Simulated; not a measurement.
Reaction (ligand exchange at the Si–N bond): `N[Si](F)(F)F` + CH₃SH → `CS[Si](F)(F)F` + NH₃

Isolated molecules relaxed with PBE0-D4/def2-TZVP; ΔE leaves out vibrations. CCSD(T)/CBS is the MP2 limit (def2-TZVPP, def2-QZVPP) plus CCSD(T) − MP2 in def2-TZVPP, frozen cores. This one scheme is used for every species. DFT in def2-TZVPP. Each species was taken in one conformer, which may not be the lowest.

```tsv
level	ΔE (eV)
ωB97X-V	0.16
HF/def2-QZVPP	0.38
```

Q: What does CCSD(T)/CBS give? (Best estimate.)

A: the program gave: +0.16 eV. The listed levels differ from it by 0.00, 0.22 eV.

Largest T1 diagnostic among the species: 0.011.

At CCSD(T), def2-SVP lies +0.06 eV from the extrapolated value and def2-TZVPP +0.03 eV. Leaving LDA and LC-ωPBE aside and taking each functional with its dispersion term where it has one, the values, not all of them listed here, spread over 0.22 eV, from revPBE-D4 to CAM-B3LYP-D4. LDA lies +0.07 eV from PBE without D4.

CCSD(T)/CBS has its own doubt, a few kJ/mol and more with outer-core shells, so smaller differences from it don't rank the levels.

Wall-clock times of runs on species here: PBE0-D4/def2-TZVP vibrational analysis (4 runs), 7.5 s to 2.8 min each. They ran on 2 to 4 threads of various AMD EPYC, Arm Neoverse and Intel Xeon processors (where recorded). Some shared hosts; development build.
